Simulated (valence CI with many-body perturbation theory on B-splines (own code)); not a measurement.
## From CI to CI+MBPT in No88+

Calculated by configuration interaction combined with many-body perturbation theory (CI+MBPT): four valence electrons over a frozen Dirac-Fock core [Ne], radial functions for each j: 11 s, 11 p, 9 d, 7 f, 5 g, 2 h, 1 i, with the one-electron correlation potential Σ1, the two-electron term Σ2, the three-electron term Σ3, Breit, model QED; selected CI, second order for the rest (own B-spline code, finite nucleus).

No measured spectrum was set against this ion. As an estimate, large intervals hold to a few tenths of a per cent, small ones and those within an open d or f shell to about a per cent.

Each rung adds one term. CI alone is the Dirac-Coulomb CI over the frozen core; QED comes last and gives the full result, which names the levels. Energies are above (3s^2 3p1/2^2) J=0 on the same rung, in eV.

Levels are named by their leading jj configuration (3d3/2^4 stands for four electrons in 3d with j = 3/2), which in mixed levels can hold well under half, so a name can repeat and another be missing. Letters in brackets count levels of one name in rising energy.

| Level | CI alone |
| --- | --- |
| (3s^2 3p1/2 3p3/2) J=1 | 1789.3 |
| (3s^2 3p1/2 3p3/2) J=2 | 1803.1 |
| (3s 3p1/2^2 3p3/2) J=2 | 2083.9 |
| (3s 3p1/2^2 3p3/2) J=1 | 2116.1 |
| (3s^2 3p1/2 3d3/2) J=2 | 2127.4 |
| (3s^2 3p1/2 3d3/2) J=1 | 2206.7 |
| (3s 3p1/2^2 3d3/2) J=1 | 2426.5 |
| (3s 3p1/2^2 3d3/2) J=2 | 2439.8 |
| (3s^2 3p1/2 3d5/2) J=2 | 2518.6 |
| (3s^2 3p1/2 3d5/2) J=3 | 2524.9 |
| (3s 3p1/2^2 3d5/2) J=3 | 2814.5 |
| (3s 3p1/2^2 3d5/2) J=2 | 2836.0 |
| (3s^2 3p3/2^2) J=2 | 3604.5 |
| (3s^2 3p3/2^2) J=0 | 3633.3 |
| (3s 3p1/2 3p3/2^2) J=2 [a] | 3853.2 |
| (3s 3p1/2 3p3/2^2) J=3 | 3886.5 |

What do these energies become with core correlation, Breit and QED?

(3s^2 3p1/2 3p3/2) J=1 1770.0 (-19.26); (3s^2 3p1/2 3p3/2) J=2 1782.3 (-20.79); (3s 3p1/2^2 3p3/2) J=2 2063.1 (-20.76); (3s 3p1/2^2 3p3/2) J=1 2095.0 (-21.14); (3s^2 3p1/2 3d3/2) J=2 2101.0 (-26.41); (3s^2 3p1/2 3d3/2) J=1 2182.2 (-24.50); (3s 3p1/2^2 3d3/2) J=1 2401.8 (-24.67); (3s 3p1/2^2 3d3/2) J=2 2413.9 (-25.92); (3s^2 3p1/2 3d5/2) J=2 2487.7 (-30.95); (3s^2 3p1/2 3d5/2) J=3 2491.7 (-33.22); (3s 3p1/2^2 3d5/2) J=3 2781.7 (-32.74); (3s 3p1/2^2 3d5/2) J=2 2804.2 (-31.75); (3s^2 3p3/2^2) J=2 3565.9 (-38.62); (3s^2 3p3/2^2) J=0 3596.4 (-36.97); (3s 3p1/2 3p3/2^2) J=2 [a] 3814.2 (-39.02); (3s 3p1/2 3p3/2^2) J=3 3844.4 (-42.08).

How does the ionisation energy move along the ladder, and which term matters most?

CI alone 14991, + Σ1 14993, + Σ2 14993, + Σ3 14993, + Breit 14957, + QED 14953 eV. The largest step is Breit, -36 eV. NIST lists 15000 ± 300 eV (theoretical).

The calculation behind this needed 3.2 min of wall time on one thread of Intel Xeon Platinum 8488C (Sapphire Rapids). The host was shared, so the time is rough.
